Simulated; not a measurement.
All-electron atom: Np II in [Rn] 5f4 6d1 7s1.

All-electron calculation, scalar-relativistic Kohn-Sham, r2SCAN, spin-polarised, spherical densities, finite nucleus; open shells are filled with parallel spins first (spin-orbit coupling, left out, can overturn this in heavy ions); meta-GGA in the generalised Kohn-Sham scheme; Fermi nuclear charge, rms radius 5.7436 fm. Program: a radial shooting solver on a logarithmic mesh with Libxc functionals.

Energy parts (eV):
| part | energy |
|---|---|
| total | -782370.43 |
| kinetic | 923085.78 |
| electron-nucleus | -1982476.71 |
| Hartree | 290118.07 |
| exchange-correlation | -13097.57 |

Orbitals (lengths in bohr, moments of r in powers of bohr; <r^-3> diverges for s and p1/2):
[
 {"orbital": "1s up", "occ.": "1", "eigenvalue (eV)": "-119164.1", "<r^2>": "0.0002541", "<r^-3>": "-"},
 {"orbital": "1s down", "occ.": "1", "eigenvalue (eV)": "-119164.1", "<r^2>": "0.0002541", "<r^-3>": "-"},
 {"orbital": "2s up", "occ.": "1", "eigenvalue (eV)": "-22416.91", "<r^2>": "0.003788", "<r^-3>": "-"},
 {"orbital": "2s down", "occ.": "1", "eigenvalue (eV)": "-22416.90", "<r^2>": "0.003788", "<r^-3>": "-"},
 {"orbital": "2p up", "occ.": "3", "eigenvalue (eV)": "-18563.69", "<r^2>": "0.003406", "<r^-3>": "49760"},
 {"orbital": "2p down", "occ.": "3", "eigenvalue (eV)": "-18563.67", "<r^2>": "0.003406", "<r^-3>": "49760"},
 {"orbital": "3s up", "occ.": "1", "eigenvalue (eV)": "-5701.001", "<r^2>": "0.02423", "<r^-3>": "-"},
 {"orbital": "3s down", "occ.": "1", "eigenvalue (eV)": "-5700.454", "<r^2>": "0.02423", "<r^-3>": "-"},
 {"orbital": "3p up", "occ.": "3", "eigenvalue (eV)": "-4630.313", "<r^2>": "0.02610", "<r^-3>": "12150"},
 {"orbital": "3p down", "occ.": "3", "eigenvalue (eV)": "-4629.744", "<r^2>": "0.02609", "<r^-3>": "12150"},
 {"orbital": "3d up", "occ.": "5", "eigenvalue (eV)": "-3711.886", "<r^2>": "0.02178", "<r^-3>": "1333"},
 {"orbital": "3d down", "occ.": "5", "eigenvalue (eV)": "-3711.447", "<r^2>": "0.02178", "<r^-3>": "1333"},
 {"orbital": "4s up", "occ.": "1", "eigenvalue (eV)": "-1476.315", "<r^2>": "0.1116", "<r^-3>": "-"},
 {"orbital": "4s down", "occ.": "1", "eigenvalue (eV)": "-1476.028", "<r^2>": "0.1116", "<r^-3>": "-"},
 {"orbital": "4p up", "occ.": "3", "eigenvalue (eV)": "-1125.396", "<r^2>": "0.1304", "<r^-3>": "3212"},
 {"orbital": "4p down", "occ.": "3", "eigenvalue (eV)": "-1125.200", "<r^2>": "0.1305", "<r^-3>": "3210"},
 {"orbital": "4d up", "occ.": "5", "eigenvalue (eV)": "-774.9446", "<r^2>": "0.1424", "<r^-3>": "322.3"},
 {"orbital": "4d down", "occ.": "5", "eigenvalue (eV)": "-774.7057", "<r^2>": "0.1424", "<r^-3>": "322.1"},
 {"orbital": "4f up", "occ.": "7", "eigenvalue (eV)": "-406.1630", "<r^2>": "0.1412", "<r^-3>": "72.17"},
 {"orbital": "4f down", "occ.": "7", "eigenvalue (eV)": "-405.6833", "<r^2>": "0.1411", "<r^-3>": "72.15"},
 {"orbital": "5s up", "occ.": "1", "eigenvalue (eV)": "-336.7783", "<r^2>": "0.4802", "<r^-3>": "-"},
 {"orbital": "5s down", "occ.": "1", "eigenvalue (eV)": "-335.1168", "<r^2>": "0.4777", "<r^-3>": "-"},
 {"orbital": "5p up", "occ.": "3", "eigenvalue (eV)": "-228.3481", "<r^2>": "0.6099", "<r^-3>": "755.9"},
 {"orbital": "5p down", "occ.": "3", "eigenvalue (eV)": "-226.0068", "<r^2>": "0.6060", "<r^-3>": "764.2"},
 {"orbital": "5d up", "occ.": "5", "eigenvalue (eV)": "-113.8533", "<r^2>": "0.8463", "<r^-3>": "62.48"},
 {"orbital": "5d down", "occ.": "5", "eigenvalue (eV)": "-110.8466", "<r^2>": "0.8413", "<r^-3>": "63.33"},
 {"orbital": "6s up", "occ.": "1", "eigenvalue (eV)": "-58.1670", "<r^2>": "2.319", "<r^-3>": "-"},
 {"orbital": "6s down", "occ.": "1", "eigenvalue (eV)": "-55.3134", "<r^2>": "2.362", "<r^-3>": "-"},
 {"orbital": "6p up", "occ.": "3", "eigenvalue (eV)": "-31.7252", "<r^2>": "3.550", "<r^-3>": "123.6"},
 {"orbital": "6p down", "occ.": "3", "eigenvalue (eV)": "-29.3394", "<r^2>": "3.566", "<r^-3>": "120.3"},
 {"orbital": "5f up", "occ.": "4", "eigenvalue (eV)": "-11.2840", "<r^2>": "2.381", "<r^-3>": "6.285"},
 {"orbital": "7s up", "occ.": "1", "eigenvalue (eV)": "-10.1321", "<r^2>": "14.83", "<r^-3>": "-"},
 {"orbital": "6d up", "occ.": "1", "eigenvalue (eV)": "-8.4868", "<r^2>": "9.524", "<r^-3>": "4.719"},
 {"orbital": "5f down", "occ.": "0", "eigenvalue (eV)": "-7.9086", "<r^2>": "2.431", "<r^-3>": "6.288"}
]

The highest occupied level is 6d up at -8.487 eV. Spin moment in Bohr magnetons: 6. The spin density at the nucleus is 198.4 e/bohr^3 (1s 1.1, 2s -0.9, 3s -13.8, 4s 18.8, 5s -63.2, 6s 46.4, 7s 209.9). Summed over all electrons, <r^2> = 77.81 bohr^2, which gives a Langevin (diamagnetic) susceptibility term of -61.6 x 10^-6 cm^3/mol. The electron density at the nucleus is 7.464e+06 e/bohr^3 (large components only).

The run behind this took 0.42 s (wall time) on one thread (processor not recorded).
